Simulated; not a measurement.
Q: Coulomb parameter of the 6d shell of the bohrium ion Bh2+ in the model configuration [Rn] 5f14 6d3.5 7s1.5, as a second difference U = [E(n + 0.5) + E(n - 0.5) - 2 E(n)] / (0.5)^2 with all orbitals relaxed. "Bare": the charge of the atom changes with n. "Screened": the 7s shell takes up the change at fixed total charge, which measures U(6d,6d) + U(7s,7s) - 2 U(6d,7s). Calculated with a radial shooting solver on a logarithmic mesh with Libxc functionals: scalar-relativistic Kohn-Sham, PBE, spin-unpolarised, spherical densities, point nucleus. Estimate both.

A: U(bare) = 10.294 eV, U(screened by 7s) = 0.418 eV, against the Slater integral F0(6d,6d) = 12.599 eV with frozen orbitals.

Time and hardware: 5 timed runs behind this took 0.18 to 0.2 s of wall time each (median 0.19 s), on one thread (processor not recorded).
